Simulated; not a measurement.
Fr LXXI, 17 electrons, occupied as [Ne] 3s2 3p5.

Method: scalar-relativistic Kohn-Sham, SCAN, spin-polarised, spherical densities, finite nucleus; open shells are filled with parallel spins first (spin-orbit coupling, left out, can overturn this in heavy ions); meta-GGA in the generalised Kohn-Sham scheme; Fermi nuclear charge, rms radius 5.6951 fm; computed with a radial shooting solver on a logarithmic mesh with Libxc functionals.

Energy parts (hartree):
| part | energy |
|---|---|
| total | -18370.0788 |
| kinetic | 21888.4531 |
| electron-nucleus | -41739.1850 |
| Hartree | 1692.9555 |
| exchange-correlation | -212.3025 |

Orbitals (lengths in bohr, moments of r in powers of bohr; r(max) is where P^2 peaks; r(90%) holds 90 % of the orbital's charge):
orbital  occ.  eigenvalue (hartree)      <r>      <r^2>    r(max)  r(90%)
1s up       1             -3946.891  0.01480  0.0003055  0.008952  0.0273
1s down     1             -3946.720  0.01480  0.0003055  0.008952  0.0273
2s up       1             -895.8133  0.06165   0.004510   0.05228  0.0959
2s down     1             -895.7000  0.06165   0.004510   0.05229  0.0959
2p up       3             -791.1588  0.05653   0.003904   0.04401  0.0921
2p down     3             -790.9781  0.05653   0.003903   0.04402  0.0921
3s up       1             -354.3664   0.1507    0.02593    0.1425   0.220
3s down     1             -353.7970   0.1508    0.02596    0.1426   0.220
3p up       3             -323.8908   0.1509    0.02634    0.1422   0.224
3p down     2             -323.3242   0.1510    0.02636    0.1422   0.224

The highest occupied level is 3p down at -8798.1 eV. The spin density at the nucleus is 99.67 e/bohr^3 (1s -70.36, 2s 79.63, 3s 90.40).

Cost: the calculation behind this needed 0.11 s of wall time on one thread (processor not recorded).
